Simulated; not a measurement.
Reading a saddle point

A first-order saddle point of SiNH$_{7}$Se, singlet, PBE0-D4/def2-TZVP, with one imaginary mode of 987i cm⁻¹:

```
10
angstrom
Si -0.5577 0.0423 0.0004
H 0.5802 -1.1271 -0.4302
H -1.5938 -0.5730 -0.8589
H -0.8580 1.4716 0.2758
N -0.3402 -0.4739 1.6117
H 0.7915 -0.4992 -1.1924
Se 0.7027 0.9307 -2.2335
H -0.5030 0.1535 2.3821
H -0.0477 -1.3927 1.8979
H 1.8260 1.4678 -1.4529
```

Computed with an electronic-structure code (basis: def2-TZVPP and def2-QZVPP); correlated methods freeze the cores. Filled d shells of the heavier atoms are correlated. The def2 sets are not built for correlating such inner shells, so the correlated values are less sure here. Extrapolation: Hartree–Fock as exp(−7.88 √X), correlation as X^−2.97.

**Question.** Which contacts change along the imaginary mode, and what lies on either side? (A judgement: the text doesn't fix the answer.)

**Answer.** By the calculation: The step is SiNH₅ ([NH2][SiH3]) + H₂Se → SiNH₅Se ([NH2][SiH2][SeH]) + H₂, with the molecules in contact on both sides. Shortening one way: Si1–Se7, H2–H6; lengthening the same way: Si1–H2, H6–Se7.
```json
{"pair": "Si1–Se7", "one side (Å)": "3.73", "saddle (Å)": "2.71", "other side (Å)": "2.29"}
{"pair": "H2–H6", "one side (Å)": "3.32", "saddle (Å)": "1.01", "other side (Å)": "0.75"}
{"pair": "Si1–H2", "one side (Å)": "1.49", "saddle (Å)": "1.69", "other side (Å)": "4.05"}
{"pair": "H6–Se7", "one side (Å)": "1.47", "saddle (Å)": "1.77", "other side (Å)": "3.36"}
```

**Question.** Which side is lower, and how far does the saddle lie above each? (Judge from chemistry; the value comes from the calculation.)

**Answer.** Computed: The side with Si1–Se7, H2–H6 short is lower by 12.31 kcal/mol; the saddle lies 53.65 kcal/mol above it and 41.35 kcal/mol above the other (CCSD(T) at an estimated basis limit (MP2 extrapolated from triple and quadruple zeta, plus CCSD(T) − MP2 in triple zeta); electronic energies).

T1 diagnostic: at most 0.012.

Labels in which every atom is bracketed show which atoms are joined, not bond orders.

For scale, one of the runs: CCSD(T)/def2-TZVPP, 219 basis functions (an equivalent command: `dft run in.yaml --threads 4`). Hardware: 4 CPU threads, shared host. Wall time 73 s; peak host memory 3.2 GiB.
